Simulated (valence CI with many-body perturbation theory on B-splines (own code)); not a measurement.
**Rf⁸¹⁺: magnetic and hyperfine properties of the levels**

Level of theory: configuration interaction combined with many-body perturbation theory (CI+MBPT): five valence electrons over a frozen Dirac-Fock core [Ar], radial functions for each j: 7 s, 7 p, 8 d, 6 f, 4 g, 1 h, with the one-electron correlation potential Σ1 (screened to all orders), the two-electron term Σ2, the three-electron term Σ3, Breit, model QED; selected single and double excitations, second order for the rest, scaled by the run's own slope (own B-spline code, finite nucleus).

The last digits are not significant, and no measured levels were compared; by estimate large intervals hold to a few tenths of a per cent, small ones and those within an open d or f shell to about a per cent. Excitations out of the core, of the other parity, are not computed and may begin above about 399 eV (a cautious bound); beyond it only levels of the ground parity were kept, without lifetimes. Only levels of the ground parity were solved; by the run's estimate the other parity begins above the list, which can be wrong where configurations are misplaced.

A/g_I is the dipole constant over the nuclear g factor μ/I (μ in nuclear magnetons, uniformly magnetised nucleus), B/Q the quadrupole constant per barn. Both hold the static response of the core; the bare values leave it out. Large factors of s and p1/2 electrons are usually good to 5 to 10 %; those of open d and f shells near neutrality can be off by tens of per cent, and small factors of p3/2, d and f electrons come from cancelling terms and can be off by a factor of two or in sign, in half-filled shells by more. B is blank for J = 1/2, where it vanishes, and for nearly pure S terms. Energies count from the lowest level.

Levels are named by their leading jj configuration (3d3/2^4 stands for four electrons in 3d with j = 3/2), which in mixed levels can hold well under half, so a name can repeat and another be missing. Letters in brackets count levels of one name in rising energy.

| Level | E (eV) | g | A/g_I (MHz) | A/g_I bare | B/Q (MHz/b) | B/Q bare |
| --- | --- | --- | --- | --- | --- | --- |
| (3d3/2^4 3d5/2) J=5/2 | 0.00 | 1.197 | 127000 | 130000 | 269000 | 268000 |
| (3d3/2^3 3d5/2^2) J=5/2 [a] | 333.79 | 1.290 | 69400 | 73600 | 80000 | 79100 |
| (3d3/2^3 3d5/2^2) J=11/2 | 347.99 | 1.070 | 193000 | 196000 | -49400 | -51200 |
| (3d3/2^3 3d5/2^2) J=7/2 [a] | 348.95 | 1.148 | 144000 | 147000 | 280000 | 280000 |
| (3d3/2^3 3d5/2^2) J=3/2 [a] | 354.12 | 1.079 | 198000 | 200000 | 234000 | 234000 |
| (3d3/2^3 3d5/2^2) J=9/2 | 359.37 | 1.109 | 170000 | 172000 | 297000 | 297000 |
| (3d3/2^3 3d5/2^2) J=5/2 [b] | 367.24 | 1.104 | 174000 | 177000 | -34100 | -33800 |
| (3d3/2^3 3d5/2^2) J=7/2 [b] | 373.13 | 1.041 | 212000 | 214000 | -321000 | -321000 |
| (3d3/2^3 3d5/2^2) J=1/2 | 377.83 | 1.656 | -116000 | -108000 |  |  |
| (3d3/2^3 3d5/2^2) J=3/2 [b] | 406.28 | 0.803 | 343000 | 342000 | -337000 | -337000 |
| (3d3/2^2 3d5/2^3) J=5/2 [a] | 681.67 | 1.329 | 38100 | 42400 | 6130 | 6150 |
| (3d3/2^2 3d5/2^3) J=11/2 | 692.25 | 1.079 | 186000 | 188000 | 1620 | 1650 |
| (3d3/2^2 3d5/2^3) J=7/2 [a] | 694.70 | 1.195 | 118000 | 122000 | -3640 | -3650 |
| (3d3/2^2 3d5/2^3) J=9/2 [a] | 696.45 | 1.126 | 159000 | 161000 | -10200 | -10200 |
| (3d3/2^2 3d5/2^3) J=13/2 | 697.47 | 1.051 | 203000 | 205000 | 43.1 | 62.8 |
| (3d3/2^2 3d5/2^3) J=1/2 [a] | 708.60 | 0.376 | 598000 | 594000 |  |  |
| (3d3/2^2 3d5/2^3) J=5/2 [b] | 709.69 | 1.009 | 227000 | 228000 | -7900 | -7830 |
| (3d3/2^2 3d5/2^3) J=3/2 [a] | 709.84 | 1.138 | 153000 | 156000 | 365 | 281 |
| (3d3/2^2 3d5/2^3) J=9/2 [b] | 716.56 | 1.078 | 187000 | 189000 | 2530 | 2540 |
| (3d3/2^2 3d5/2^3) J=7/2 [b] | 719.87 | 0.964 | 254000 | 255000 | -2300 | -2310 |
| (3d3/2^2 3d5/2^3) J=3/2 [b] | 724.17 | 0.851 | 319000 | 319000 | 10900 | 11000 |
| (3d3/2^2 3d5/2^3) J=5/2 [c] | 726.30 | 1.036 | 211000 | 213000 | 6110 | 6020 |
| (3d3/2^2 3d5/2^3) J=7/2 [c] | 734.59 | 1.009 | 227000 | 229000 | 2110 | 2090 |
| (3d3/2^2 3d5/2^3) J=1/2 [b] | 736.40 | 1.716 | -182000 | -174000 |  |  |
| (3d3/2^2 3d5/2^3) J=9/2 [c] | 748.43 | 1.093 | 178000 | 180000 | 28400 | 28500 |
| (3d3/2^2 3d5/2^3) J=3/2 [c] | 774.32 | 1.160 | 139000 | 142000 | -24300 | -24400 |
| (3d3/2^2 3d5/2^3) J=5/2 [d] | 782.04 | 1.159 | 139000 | 142000 | 21700 | 21700 |

Time and hardware: the calculation behind this took 38 s (wall time) on one thread of Intel Xeon at 2.3 GHz. The host was shared with other jobs, which can slow a run.
